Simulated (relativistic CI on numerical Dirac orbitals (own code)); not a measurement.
# Energy levels of Rf³⁴⁺

Method of calculation: Dirac-Coulomb-Breit CI, KLI orbitals optimised for each configuration, a model potential for QED, unscaled Slater integrals (own radial code, finite nucleus).

CI space (outside the closed core [Kr] 4d10 4f14): 5s2 5p6 5d2, 5s2 5p6 5d 5f, 5s2 5p5 5d3, 5s2 5p6 5d 5g, 5s2 5p6 5d 6s, 5s2 5p5 5d2 5f, 5s 5p6 5d3, 5s2 5p6 5f 6s, 5s2 5p6 5d 6p, 5s2 5p5 5d2 5g, 5s 5p6 5d2 5f, 5s2 5p6 5f 5g, 5s2 5p6 6s 6p, 5s2 5p6 5d 6d, 5s2 5p5 5d2 6s, 5s 5p6 5d2 5g, 5s2 5p6 5g 6p, 5s2 5p6 5d 6f, 5s2 5p5 5d2 6p, 5s2 5p6 5d 7s, 5s2 5p6 5f2, 5s2 5p5 5f3, 5s2 5p6 5g2, 5s2 5p5 5f 5g2, 5s2 5p6 6s2, 5s2 5p5 5f 6s2, 5p6 5d4, 5p5 5d5, 5p5 5d4 5f, 5s2 5p6 5f 6p, 5s2 5p5 5f2 6p, 5s2 5p6 5g 6s, 5s2 5p5 5f 5g 6s, 5s2 5p6 6p2, 5s2 5p5 5f 6p2. Double excitations out of closed p, d and f shells are left out; levels of such configurations are missing from the list, as are those of other unlisted configurations, and high levels can miss mixing partners. These lack a partner that the ground configuration has and come out too high: 5s2 5p5 5d2 5g, 5s 5p6 5d2 5f, 5s2 5p5 5d2 6s, 5s 5p6 5d2 5g, 5s2 5p5 5d2 6p.

The lowest level is 5s2 5p6 5d2 3F_2, with 72 % of that term; Hund's rules for 5s2 5p6 5d2 give 3F with J = 2, in agreement.

```
No.  Configuration  Term  J   E (eV)   %   Next component (%)
  1    5s2 5p6 5d2    3F  2    0.000  72                24 1D
  2    5s2 5p6 5d2    3P  0    6.566  69                31 1S
  3    5s2 5p6 5d2    3F  3   24.578  99  1 5s2 5p5 5d2 5f 3F
  4    5s2 5p6 5d2    3P  2   27.484  50                28 1D
  5    5s2 5p6 5d2    3P  1   28.508  99  1 5s2 5p5 5d2 5f 3P
  6    5s2 5p6 5d2    1G  4   28.642  72                28 3F
  7    5s2 5p6 5d2    3F  4   51.544  72                28 1G
  8    5s2 5p6 5d2    1D  2   53.840  47                46 3P
  9    5s2 5p6 5d2    1S  0   61.127  69                31 3P
 10    5p5 5d3(2D)   3D°  2  139.912  27               19 5F°
 11    5p5 5d3(4F)   5D°  1  141.588  28               21 3P°
 12    5p5 5d3(4F)   5D°  0  142.551  49               44 3P°
 13    5p5 5d3(2D)   3F°  3  143.830  25               17 3G°
 14    5p5 5d3(4F)   5F°  3  161.103  37               25 5D°
 15    5p5 5d3(4P)   5S°  2  162.945  29               22 3P°
 16    5p5 5d3(4F)   5G°  4  163.252  31               24 5F°
 17    5p5 5d3(2G)   3F°  2  164.915  38               37 5D°
 18    5p5 5d3(4F)   5D°  1  165.404  40               35 3D°
 19    5p5 5d3(2F)   3G°  5  166.146  32               31 3H°
 20    5p5 5d3(4P)   3P°  0  166.314  39               37 5D°
 21    5p5 5d3(4F)   3G°  3  166.468  44               25 3F°
 22    5p5 5d3(2G)   3F°  4  166.564  31               18 3H°
 23    5p5 5d3(2G)   3H°  6  166.849  43               25 3I°
 24    5p5 5d3(4F)   3G°  4  169.174  32               22 3F°
 25    5p5 5d3(4P)   3D°  2  169.587  32               24 1D°
 26    5p5 5d3(2P)   3S°  1  169.612  33               26 3P°
 27    5p5 5d3(4F)   3G°  3  170.022  26               20 3F°
 28    5p5 5d3(2G)   3G°  5  172.525  32               30 1H°
 29    5p5 5d3(2D)   3F°  4  174.519  35               23 5D°
 30    5p5 5d3(2D)   3P°  2  175.788  34               20 3D°
```

Energies count from the lowest computed level; ° marks odd parity. Percentages are summed over parent terms; the parents shown are those of the largest component, closed shells are left out there.

The mean weight of the leading LS term, summed over parents, in these 30 levels is 45 %, and that of the leading jj configuration (from the same eigenvectors) 97 %, so jj coupling describes them better and the LS labels are nominal.

At this charge energies of transitions that change n are usually good to better than 1 %, and those within a shell (Δn = 0) to a few per cent. Terms inside the open d or f shell come out 10 to 20 % too wide with unscaled integrals.

LS names give the leading component of a level, which can be under half, so a name can repeat, a term be missing and a line seem to break the LS rules.

The run behind this took 10 s (wall time) on one thread of Intel Xeon Platinum 8375C (Ice Lake). The host was shared with other jobs, which can slow a run.
